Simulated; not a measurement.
Polarisabilities and homonuclear dispersion coefficients (atomic units). Calculated with a radial shooting solver on a logarithmic mesh with Libxc functionals: scalar-relativistic Kohn-Sham, LB94 model potential, spin-polarised, spherical densities, finite nucleus; open shells are filled with parallel spins first (spin-orbit coupling, left out, can overturn this in heavy ions); Fermi nuclear charge, rms radius of each element as measured or else 0.836 A^(1/3) + 0.57 fm. Response by self-consistent Sternheimer equations with the Hartree and adiabatic LDA kernel, the relativistic mass of each level held fixed and spin-orbit coupling left out. For heavy and open-shell atoms this level of theory can miss by tens of per cent. "Uncoupled" leaves out the induced potential. Quadrupole and octupole values are given only where no p, d or f shell is open.

| species | configuration | alpha1 (bohr^3) | alpha1, uncoupled | alpha2 (bohr^5) | alpha3 (bohr^7) | C6 | C8 | recommended alpha1 |
|---|---|---|---|---|---|---|---|---|
| Ru | [Kr] 4d7 5s1 | 44.43 | 75.66 | - | - | 383.1 | - | 72 +/- 10 |
| Sg | [Rn] 5f14 6d4 7s2 | 50.82 | 103.4 | - | - | 624.9 | - | 40 +/- 4 |
| Ar2+ | [Ne] 3s2 3p4 | 4.876 | 7.868 | - | - | 17.20 | - | - |
| Re3+ | [Xe] 4f14 5d4 | 7.202 | 10.53 | - | - | 39.06 | - | - |
| Mn2+ | [Ar] 3d5 | 3.696 | 4.559 | - | - | 10.98 | - | - |
| Ra+ | [Rn] 7s1 | 78.32 | 107.5 | 2588 | 21390 | 833.4 | 75600 | - |
| Al3+ | [Ne] | 0.2786 | 0.3139 | 0.2357 | 0.3388 | 0.2601 | 1.135 | - |
| Rb | [Kr] 5s1 | 189.3 | 224.0 | 4458 | 110500 | 2231 | 274800 | 319.8 +/- 0.3 |

Recommended values: Schwerdtfeger and Nagle, table of static dipole polarisabilities (2023 update), measured or computed.

Run times: 8 timed runs behind this needed 0.24 to 3.5 s of wall time each (median 1.1 s), on one thread (processor not recorded).
